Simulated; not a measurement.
Input:

Input:
```yaml
crystal:
  periodic: [false, false, false]
  atoms:
    - {symbol: Be, position_ang: [-0.00000000, -0.00000000, -1.47034744]}
    - {symbol: Cl, position_ang: [0.00000000, 0.00000000, 0.34596410]}
basis:
  gaussian:
    orbitals: def2-TZVPD
hamiltonian:
  xc: {name: PBE-QIDH}
magnetization: {spin_polarized: true, initial_magnetization: 1}
correlation: {electrons: outside_noble_gas}
```

Problem. Which total energy does the run end on?

Solution. -474.69872 Eh (PBE-QIDH/def2-TZVPD). The basis has 68 functions.
